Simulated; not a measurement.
Input (SVWN5/def2-TZVP) for InH in its triplet state, an excited state (the ground state is a closed-shell singlet):

Input:
```yaml
crystal:
  periodic: [false, false, false]
  atoms:
    - {symbol: In, position_ang: [-0.00000000, -0.00000000, -0.03605115]}
    - {symbol: H, position_ang: [0.00000000, 0.00000000, 1.76650620]}
basis:
  gaussian:
    orbitals: def2-TZVP
hamiltonian:
  xc: {name: SVWN5}
magnetization: {spin_polarized: true, initial_magnetization: 2}
relax: {f_tol: 0.003, max_steps: 100}
```

End of the output:

```
mean field -5178.54649069 eV, -190.3080733879 hartree, gradient 2.2e-5 eV, S^2 2.002707; 0 other end points of the search recorded, 0 dependent functions left out
the calculation of the forces begins
reference -5178.54652505 eV, -190.3080746508 hartree; 12, 10 occupied and 44, 46 virtual orbitals, 432 factors
relax step   3: F+E_penalty+E_count = -5178.54649069 eV  Δ(F+E_penalty+E_count) = -6.819e-5 eV  max|allowed force component| = 1.452e-4 eV/Å  Δτ_max = 0.0022 Å  (28 SCF iters, accepted)
integrals: 0.01 GiB planned
432 factors; their error is unknown
mean field: 0.12 GiB planned
mean field evaluation 64: about -5178.2201 eV, gradient 6.4e0 eV
mean field -5178.54649069 eV, -190.3080733879 hartree, gradient 2.2e-5 eV, S^2 2.002707; 4 other end points of the search recorded, 0 dependent functions left out
the calculation of the forces begins
reference -5178.54652505 eV, -190.3080746508 hartree; 12, 10 occupied and 44, 46 virtual orbitals, 432 factors
Total energy: -5178.54652505 eV, -190.3080746508 hartree
Atom 0 at    -0.000000     0.000000    -0.025008 Å, force    -0.000000    -0.000000    -0.000145 eV/Å
Atom 1 at     0.000000    -0.000000     1.755463 Å, force     0.000000     0.000000     0.000145 eV/Å
Dipole moment:     0.000000    -0.000000    -0.027695 e Å
```
